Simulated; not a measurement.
The nuclear charge of neutral roentgenium is varied continuously with 111 electrons held in [Rn] 5f14 6d10 7s1 (a fixed model configuration). All-electron calculation, Dirac Kohn-Sham, PBEsol, spin-unpolarised, spherical densities, point nucleus. Program: a radial shooting solver on a logarithmic mesh with Libxc functionals. By the Hellmann-Feynman theorem dE/dZ = E(electron-nucleus)/Z, the electronic potential at the nucleus.

| Z | E (hartree) | E(electron-nucleus)/Z (hartree) | HOMO | e(HOMO) (eV) | <r> HOMO (bohr) |
|---|---|---|---|---|---|
| 110.8 | -46103.5518 | -1159.11 | 6d5/2 | -3.613 | 1.991 |
| 110.9 | -46219.5897 | -1161.65 | 6d5/2 | -4.516 | 1.966 |
| 111 | -46335.8820 | -1164.20 | 6d5/2 | -5.446 | 1.943 |
| 111.1 | -46452.4295 | -1166.75 | 6d5/2 | -6.402 | 1.921 |
| 111.2 | -46569.2331 | -1169.32 | 6d5/2 | -7.381 | 1.901 |
| 111.3 | -46686.2937 | -1171.89 | 6d5/2 | -8.384 | 1.881 |
| 111.4 | -46803.6123 | -1174.48 | 6d5/2 | -9.409 | 1.862 |
| 111.5 | -46921.1898 | -1177.07 | 6d5/2 | -10.456 | 1.845 |
| 111.6 | -47039.0271 | -1179.67 | 6d5/2 | -11.523 | 1.827 |
| 111.7 | -47157.1252 | -1182.29 | 6d5/2 | -12.611 | 1.811 |
| 111.8 | -47275.4851 | -1184.91 | 6d5/2 | -13.718 | 1.795 |
| 111.9 | -47394.1077 | -1187.54 | 6d5/2 | -14.844 | 1.780 |
| 112 | -47512.9941 | -1190.18 | 6d5/2 | -15.989 | 1.765 |

The central difference of E at Z = 111 is -1164.199 hartree, to compare with the third column; the second derivative is -25.5 hartree.

Run times: 13 timed runs behind this needed 0.3 to 0.32 s of wall time each (median 0.3 s), on one thread (processor not recorded).
